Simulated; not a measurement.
Reactions of `B[SiH2]O`.

Calculated with an electronic-structure code (gas phase, PBE0-D4/def2-TZVP geometries, no zero-point term in ΔE). CCSD(T)/CBS is the MP2 limit (def2-TZVPP, def2-QZVPP) plus CCSD(T) − MP2 in def2-TZVPP, frozen cores. This one scheme is used for every species. DFT in def2-TZVPP. def2 core potentials past Kr. For Ga, Ge, In, Se outer-core shells are correlated without core-valence functions, which leaves a few kJ/mol of doubt a bond. Scalar relativity is left out up to krypton. One conformer a species, not always the lowest.

| reaction | MP2/CBS(def2) (kcal/mol) | CCSD/CBS(def2) (kcal/mol) | B2PLYP (kcal/mol) | PBE-D4 (kcal/mol) | CCSD(T)/CBS(def2) (kcal/mol) |
| --- | --- | --- | --- | --- | --- |
| `B[SiH2]O` + `[SiH3]S[CH2][GeH3]` → `B[SiH](O)[SiH3]` + `S[CH2][GeH3]` | 15.1 | 12.9 | 12.6 | 8.7 | 12.7 |
| `B[SiH2]O` + H₂Se → `O[SiH2][SeH]` + BH₃ | -25.3 | -22.1 | -21.9 | -19.6 | -22.3 |
| `B[SiH2]O` + `[InH2][CH]1C[SiH2]1` → `B[SiH2][InH2]` + `OC1C[SiH2]1` | 32.2 | 32.3 | 30.0 | 19.1 | 30.2 |
| `B[SiH2]O` + `CN[SiH3]` → `CN([SiH3])[SiH2]O` + BH₃ | -26.4 | -23.4 | -22.9 | -19.2 | -23.9 |
| `B[SiH2]O` + `C[SiH2]N` → `C[SiH2]N[SiH2]O` + BH₃ | -27.0 | -24.8 | -24.5 | -20.1 | -24.8 |
| `B[SiH2]O` + `FCC(F)F` → `B[SiH](O)F` + `FCCF` | -50.7 | -48.8 | -47.7 | -43.8 | -48.4 |
| `B[SiH2]O` + `C[SiH](N)CS` → `B[SiH2][SiH](C)N` + `OCS` | 45.2 | 42.6 | 41.3 | 33.8 | 41.8 |
| `B[SiH2]O` + silanol → `B[SiH2][SiH2]O` + H₂O | 19.4 | 19.0 | 20.3 | 12.1 | 17.9 |
| `B[SiH2]O` + `N[SiH2]F` → `B[SiH2]N[SiH2]F` + H₂O | 7.4 | 9.0 | 10.7 | 7.0 | 7.7 |
| `B[SiH2]O` + `[OH][Ga]([Cl])[O][SiH3]` → `B[O][Ga]([Cl])[O][SiH3]` + silanol | -39.4 | -38.0 | -39.4 | -35.6 | -38.1 |

Largest T1 diagnostic: 0.015, for `B[SiH2][InH2]`.

Wall-clock times of runs on species here (3 to 15 atoms): PBE-D4/def2-TZVPP single point (27 runs), 0.25 to 7 s each on 2 to 4 threads, plus one NVIDIA H100 GPU for 3 of the runs; PBE0-D4/def2-TZVP vibrational analysis (21 runs), 0.8 s to 3.8 min each on 2 to 4 threads, plus one NVIDIA H100 GPU for one of the runs. They ran on various AMD EPYC, Arm Neoverse and Intel Xeon processors (where recorded). Some hosts and some GPUs were shared, so the times are rough. The program was a development build.
